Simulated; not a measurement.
Values are calculated unless marked as measured or tabulated.
Ac I, configuration [Rn] 6d2 7s1 (not the ground configuration).

Code: a radial shooting solver on a logarithmic mesh with Libxc functionals. Model: scalar-relativistic Kohn-Sham, PBE, spin-polarised, spherical densities, point nucleus; open shells are filled with parallel spins first (spin-orbit coupling, left out, can overturn this in heavy ions).

Energy parts (hartree):
total: -25703.8482
kinetic: 29867.6049
electron-nucleus: -64765.5825
Hartree: 9639.0054
exchange-correlation: -444.8760

Orbitals (lengths in bohr, moments of r in powers of bohr):
| orbital | occ. | eigenvalue (hartree) | <r> |
|---|---|---|---|
| 1s up | 1 | -3936.721 | 0.01431 |
| 1s down | 1 | -3936.721 | 0.01431 |
| 2s up | 1 | -726.7070 | 0.06016 |
| 2s down | 1 | -726.7062 | 0.06016 |
| 2p up | 3 | -609.9232 | 0.05562 |
| 2p down | 3 | -609.9225 | 0.05562 |
| 3s up | 1 | -181.1873 | 0.1552 |
| 3s down | 1 | -181.1869 | 0.1552 |
| 3p up | 3 | -148.4987 | 0.1588 |
| 3p down | 3 | -148.4983 | 0.1588 |
| 3d up | 5 | -118.7713 | 0.1442 |
| 3d down | 5 | -118.7707 | 0.1442 |
| 4s up | 1 | -44.99194 | 0.3376 |
| 4s down | 1 | -44.99123 | 0.3376 |
| 4p up | 3 | -34.30582 | 0.3625 |
| 4p down | 3 | -34.30514 | 0.3625 |
| 4d up | 5 | -23.08501 | 0.3773 |
| 4d down | 5 | -23.08420 | 0.3773 |
| 4f up | 7 | -11.01347 | 0.3787 |
| 4f down | 7 | -11.01258 | 0.3787 |
| 5s up | 1 | -9.61884 | 0.7140 |
| 5s down | 1 | -9.61638 | 0.7140 |
| 5p up | 3 | -6.39769 | 0.8046 |
| 5p down | 3 | -6.39530 | 0.8047 |
| 5d up | 5 | -2.90604 | 0.9607 |
| 5d down | 5 | -2.90361 | 0.9604 |
| 6s up | 1 | -1.45749 | 1.606 |
| 6s down | 1 | -1.44603 | 1.597 |
| 6p up | 3 | -0.71509 | 1.998 |
| 6p down | 3 | -0.69095 | 1.972 |
| 6d up | 2 | -0.08147 | 3.646 |
| 7s up | 1 | -0.14842 | 4.335 |

The highest occupied level is 6d up at -2.217 eV. Summed over all electrons, <r^2> = 107.0 bohr^2, which gives a Langevin (diamagnetic) susceptibility term of -84.7 x 10^-6 cm^3/mol. The density falls to 0.001 e/bohr^3 at r = 5.38 bohr.

The run behind this took 0.47 s (wall time) on one thread (processor not recorded).
